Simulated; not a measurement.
Here is a job for the program.
Input:
```yaml
crystal:
  periodic: [false, false, false]
  atoms:
    - {symbol: Si, position_ang: [-0.00000000, -0.00000000, -0.54858235]}
    - {symbol: O, position_ang: [0.00000000, 0.00000000, 0.96001912]}
basis:
  gaussian:
    orbitals: pcseg-1.json
hamiltonian:
  xc: pbe0
magnetization: {spin_polarized: false}
correlation: {method: ccsd_t}
```
The basis file holds pcseg-1 in the JSON format of the Basis Set Exchange.

Task: What T1 diagnostic does CCSD(T) on PBE0/pcseg-1 give?

Result: 0.006

Task: Estimate the number of basis functions that CCSD(T) on PBE0/pcseg-1 returns for this input.

Result: 32

Task: Estimate the total energy that CCSD(T) on PBE0/pcseg-1 returns for this input.

Result: -364.0309 Eh
